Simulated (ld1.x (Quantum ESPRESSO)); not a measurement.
**Tm (Z = 69): variants of one RRKJ potential**

Base potential:

* Element: thulium
* Generator: ld1.x (Quantum ESPRESSO) 7.5
* Type: norm-conserving RRKJ (Kleinman–Bylander form)
* Functional: LDA (PZ)
* Relativity: scalar-relativistic
* Frozen core: [Kr] 4d10 5s2
* Valence charge: 21
* Reference configuration: 4f12 5p6 5d1 6s2 6p0
* Partial waves: 6s (bound): rc 3.25 bohr; 5p (bound): rc 2.25 bohr; 5d (bound): rc 1.90 bohr; 4f (bound): rc 1.10 bohr
* Local potential: all-electron potential smoothed inside 3.15 bohr (lloc = -2)
* Core correction: none
* rho0: 0.005

Cutoffs, loose and tight: the cutoffs (Ry, on a coarse ladder) from which the occupation-weighted sum of valence levels, in a spherical-Bessel basis at the reference potential, stays within 10 and 1 mRy of its value at 400 Ry. They do not see the model core or the augmentation charge, which bear on the density cutoff. Test errors are all-electron minus pseudo excitation energies from the reference, over the configurations 4f13 5p6 5d0 6s2 6p0; 4f13 5p6 5d0 6s1 6p0; 4f13 5p6 5d0 6s0 6p0; 4f13 5p6 5d0.5 6s1.5 6p0; 4f11 5p6 5d0 6s0 6p0; 4f12 5p6 5d1 6s1 6p0; 4f13 5p6 5d1 6s1 6p0 (two spin-polarised tests are not counted in the largest error). A dash means not determined; rows that change the core or the reference have their own tests.

A true bound ghost makes a file unfit for plane-wave use even where its test errors are small: the radial tests pick states by their node count and pass the ghost by. Where a test does run into it, the solver fails or the error is huge.

Cutoffs are not given where the Bessel-basis levels miss the radial ones by over 6 mRy, ghosts where they miss by over 20 mRy; a channel whose overlap is not positive is not tested.

```tsv
change	outcome	cutoff, loose	cutoff, tight	bound ghosts	largest test error (meV)
base	generated	260 Ry	over 300 Ry	none	no test is counted, since the test run did not reproduce the reference configuration
wave 5d (bound): rc 1.90 bohr becomes 5d (bound): rc 2.62 bohr	generated	260 Ry	over 300 Ry	none	no test is counted, since the test run did not reproduce the reference configuration
local potential all-electron potential smoothed inside 3.00 bohr (lloc = -1)	generated	260 Ry	over 300 Ry	none	no test is counted, since the test run did not reproduce the reference configuration
core correction a·sin(br)/r model core inside 1.36 bohr	generated	260 Ry	over 300 Ry	none	no test is counted, since the test run did not reproduce the reference configuration
type ultrasoft; waves now 6s (bound): rcut 2.85, rcutus 3.25 bohr; 6s channel at 0.9 Ry: rcut 2.85, rcutus 3.25 bohr; 5p (bound): rcut 1.95, rcutus 2.25 bohr; 6p (bound): rcut 1.95, rcutus 2.25 bohr; 5d (bound): rcut 1.65, rcutus 1.90 bohr; 5d channel at 1.65 Ry: rcut 1.65, rcutus 1.90 bohr; 4f (bound): rcut 0.95, rcutus 1.10 bohr; 4f channel at -0.25 Ry: rcut 0.95, rcutus 1.10 bohr; local potential all-electron potential smoothed inside 2.50 bohr (lloc = -2); augmentation built from norm-conserving waves at rcut, not smoothed further; rho0 0	generated	–	–	not determined	test run stopped at test 1 of 9 (negative rho)
```

(1) What comes out with this change to the base: local potential all-electron potential smoothed inside 1.90 bohr (lloc = -2)?

(2) What comes out with this change to the base: wave 4f (bound): rc 1.10 bohr becomes 4f (bound): rc 1.54 bohr?

(3) What comes out with this change to the base: all radii scaled by about 0.88 (s 2.86, p 1.98, d 1.66, f 0.96 bohr); local potential all-electron potential smoothed inside 2.76 bohr (lloc = -2)?

Answers

(1) outcome: generated; cutoff, loose: 260 Ry; cutoff, tight: over 300 Ry; bound ghosts: s; largest test error (meV): no test is counted, since the test run did not reproduce the reference configuration.

(2) outcome: generated; cutoff, loose: 140 Ry; cutoff, tight: 200 Ry; bound ghosts: none; largest test error (meV): no test is counted, since the test run did not reproduce the reference configuration.

(3) outcome: failed: compute_chi: n is too large. Cause: the Bessel-function wave could not be built (negative determinant in compute_phi), and the routine for χ then failed on it.

Run times: 8 timed runs behind this (1 unconverged or failed) lasted 0.1 to 5.1 s of wall time each (median 3.8 s), on one thread (processor not recorded).
